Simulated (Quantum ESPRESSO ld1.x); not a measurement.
These are the eigenvalues of the occupied orbitals of an atom or ion with whole-number occupations (eV). Method: scalar-relativistic Kohn-Sham, LDA (Slater exchange, Perdew-Wang correlation), spin-polarised, spherical densities, point nucleus; computed with ld1.x of Quantum ESPRESSO 7.5.

1s: -158505
2s: -34427.2
2p: -28070.9
3s: -11958.7
3p: -10218.2
3d: -9035.84
4s: -5735.45
4p: -5094.04

Which element is it, and in what charge state? The configuration may be excited. Open shells, if any, are filled with parallel spins first.

Answer. Z = 103, lawrencium, charge +67: Lr67+ in [Kr]. The list shows which subshells hold electrons but not how many an open one holds; the 1s level, -5824.9 hartree, gives Z - s = 107.9 by -(Z - s)^2/2, which with screening and relativity narrows Z to a few neighbours, and the depths of the outer levels then fix element, charge and occupations together.

The run behind this took 1.7 s on one thread (processor not recorded).
